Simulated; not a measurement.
C2H9BN2 can be A, `BN(C)CN`, or B, `CNBCN`.

Gas-phase electronic energies from the program, PBE0-D4/def2-TZVP geometries. CCSD(T)/CBS adds triple-zeta CCSD(T) − MP2 to the extrapolated MP2 energy (def2 sets, frozen cores). Functionals use def2-TZVPP. B3LYP here is the variant with VWN-RPA as its local correlation; programs differ in this. Each species was taken in one conformer, which may not be the lowest.

A:

Z-matrix (Å, degrees):
```
C
N 1 1.447
H 1 1.096 2 110.9
H 1 1.096 2 110.9 3 -119.4
H 1 1.088 2 109.9 3 120.3
C 2 1.470 1 111.2 3 59.7
B 2 1.384 1 122.7 3 -120.3
N 6 1.423 2 117.6 1 -180.0
H 6 1.097 2 107.5 1 -57.1
H 6 1.097 2 107.5 1 57.1
H 7 1.198 2 118.3 1 0.0
H 7 1.196 2 120.8 1 -180.0
H 8 1.012 6 111.4 2 -59.9
H 8 1.012 6 111.4 2 59.9
```

B:

```xyz
14

C    -1.379   -1.692   -1.112
N    -0.954   -0.606   -0.262
B     0.272    0.046   -0.291
C     0.555    1.279    0.651
N     1.963    1.408    1.014
H    -0.559   -1.962   -1.778
H    -1.652   -2.577   -0.529
H    -2.240   -1.413   -1.728
H    -1.656   -0.303    0.398
H     1.098   -0.344   -1.071
H     0.279    2.169    0.065
H    -0.132    1.276    1.516
H     2.301    0.561    1.450
H     2.104    2.160    1.676
```

**Question.** Which is lower in electronic energy at CCSD(T)/CBS, and by how much? (Best estimate.)

**Answer.** Computed: B, by 7.3 kcal/mol.

**Question.** Give E(B) − E(A) in kcal/mol with ωB97M-V, MP2/def2-TZVPP, B3LYP-D4, r2SCAN-D4, CCSD(T)/def2-TZVPP, PBE0-D4, B3LYP. (Best estimate.)

**Answer.** The program gave: ωB97M-V -7.5, MP2/def2-TZVPP -6.4, B3LYP-D4 -7.3, r2SCAN-D4 -7.2, CCSD(T)/def2-TZVPP -6.5, PBE0-D4 -7.5, B3LYP -8.5. None reverses the order clearly.

Largest T1 diagnostic: 0.012.

In def2-TZVPP, CCSD(T) changes the Hartree–Fock value by +2.4 kcal/mol (the triples alone add +0.7 kcal/mol) and MP2 changes it by +2.6 kcal/mol. The D4 term adds +1.2 kcal/mol with B3LYP and +0.6 kcal/mol with PBE0; it sums over pairs of atoms, weighted by their polarisabilities, and B3LYP, whose exchange is more repulsive, gets the larger term.

Wall-clock times of runs on species here (14 atoms): PBE0-D4/def2-TZVPP single point (2 runs), 1.2 to 2.2 s each; B3LYP-D4/def2-TZVPP single point (2 runs), 1.9 to 3.8 s each; r2SCAN-D4/def2-TZVPP single point (2 runs), 1.8 to 4 s each; wB97M-V/def2-TZVPP single point (2 runs), 4 to 9.5 s each; PBE0-D4/def2-TZVP relaxation (2 runs), 10 to 26 s each; CCSD(T)/def2-TZVPP single point (2 runs), 77 s to 3.3 min each. They ran on 4 threads of AMD EPYC 9R45 or Arm Neoverse V2. The hosts were shared with other jobs. The program was a development build.
